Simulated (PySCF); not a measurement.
strontium atom (Sr), singlet (core potentials on Sr); PBE/def2-SV(P) (PySCF).

Starting point, a job that works:

Here is a job for PySCF.
```python
from pyscf import gto, scf, dft

mol = gto.M(
    atom='''
Sr    0.00000000    0.00000000    0.00000000
''',
    basis='def2-sv(p)',
    ecp={'Sr': 'def2-sv(p)'},
    verbose=4,
)

mf = dft.RKS(mol)
mf.xc = 'pbe'
mf.kernel()
mf.analyze()
```

It converges to -30.67336 Eh.

Edit:
```diff
     ecp={'Sr': 'def2-sv(p)'},
+    spin=2,
 )
-mf = dft.RKS(mol)
+mf = dft.UKS(mol)
 mf.xc = 'pbe'
```

Question: What happens when this is run?

Answer: The spin was typed as 2, another state of the same parity. The run ends without an error, but with the wrong result: -30.61038 Eh against -30.67336 Eh for the correct input (39.52 kcal/mol). Signs: electrons (alpha, beta) 6, 4 in place of 5, 5; <S^2> 2.00 in place of 0.00.

Edit:
```diff
     ecp={'Sr': 'def2-sv(p)'},
+    charge=1,
 )
```

Question: Predict the outcome of the edited job.

Answer: The charge was typed as 1. The program stops before any SCF cycle: `RuntimeError: Electron number 9 and spin 0 are not consistent`.

Edit:
```diff
 mf.xc = 'pbe'
+mf.disp = 'd3-bj'
 mf.kernel()
```

Question: What does the program do after this edit?

Answer: The dispersion key is misspelt. The program stops before any SCF cycle: `ValueError: Unknown dispersion version d3-bj.`.
